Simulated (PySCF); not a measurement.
C3H8N2Si.
SMILES with atom numbers: `[CH2:1]=[CH:2]/[CH:3]=[N:4]/[SiH2:5][NH2:6]` (hydrogens: H7, H8 on C1; H9 on C2; H10 on C3; H11, H12 on Si5; H13, H14 on N6)

Theory: PySCF 2.14.0, PBE0-D3(BJ)/def2-SVP geometry optimisation, gas phase.

(1) Give the optimised bond lengths and angles.

## Answers

(1) 
| bond | length (bohr) |
| --- | --- |
| C1=C2 | 2.527 |
| C2–C3 | 2.788 |
| C3=N4 | 2.397 |
| N4–Si5 | 3.296 |
| Si5–N6 | 3.253 |
| C1–H7 | 2.064 |
| C1–H8 | 2.068 |
| C2–H9 | 2.069 |
| C3–H10 | 2.103 |
| Si5–H11, Si5–H12 | 2.835 |
| N6–H13, N6–H14 | 1.913 |

Bonds in one row agree within 0.02 bohr and their mean is given. A selection of angles:
| angle | degrees |
| --- | --- |
| C2–C1–H7 | 121.9 |
| C2–C1–H8 | 119.5 |
| H7–C1–H8 | 118.7 |
| C1–C2–C3 | 122.6 |
| C1–C2–H9 | 120.7 |
| C3–C2–H9 | 116.6 |
| C2–C3–N4 | 123.4 |
| C2–C3–H10 | 114.3 |
| N4–C3–H10 | 122.4 |
| C3–N4–Si5 | 126.5 |
| N4–Si5–N6 | 108.4 |
| N4–Si5–H11 | 113.7 |
| N4–Si5–H12 | 104.8 |
| N6–Si5–H11 | 106.0 |
| N6–Si5–H12 | 115.3 |
| H11–Si5–H12 | 108.9 |
| Si5–N6–H13 | 121.5 |
| Si5–N6–H14 | 120.2 |
| H13–N6–H14 | 111.9 |

Torsions: C1–C2–C3–N4 1° (synperiplanar); C2–C3–N4–Si5 180° (antiperiplanar); C3–N4–Si5–N6 -124° (anticlinal). The mirror-image conformer, all signs reversed, is as good.

The N–Si distances run from 1.721 Å (Si5–N6, drawn single) to 1.744 Å (N4–Si5, drawn single), a spread of 0.023 Å. The 2 C–C bonds span 1.337 Å (C1=C2, drawn double) to 1.476 Å (C2–C3, drawn single), a spread of 0.139 Å. N6 (silicon-bound nitrogen) has angles 121.5°, 120.2° and 111.9°, sum 353.6°, 0.17 Å off the plane of its three neighbours. Si5 (SiH2 silicon) is distorted tetrahedral (angles from 104.8° to 115.3°). Of the pairs four or more bonds apart, N4···H8 is among the closest relative to their van der Waals radii: 2.60 Å, 94 % of the sum of Bondi's values.

Point group: C1 (no symmetry element, even within 0.4 Å). Whether it is a minimum is left open (no frequencies). One conformer, not necessarily the lowest (C1–C2–C3–N4 1°, C3–N4–Si5–N6 -124°, N4–Si5–N6–H -63° and 148°).

On an Arm Neoverse V1 with one thread, shared host with 64 logical CPUs at a one-minute load of 16, this took 91 s and 0.53 GiB of memory at its peak. This is the geometry optimisation.
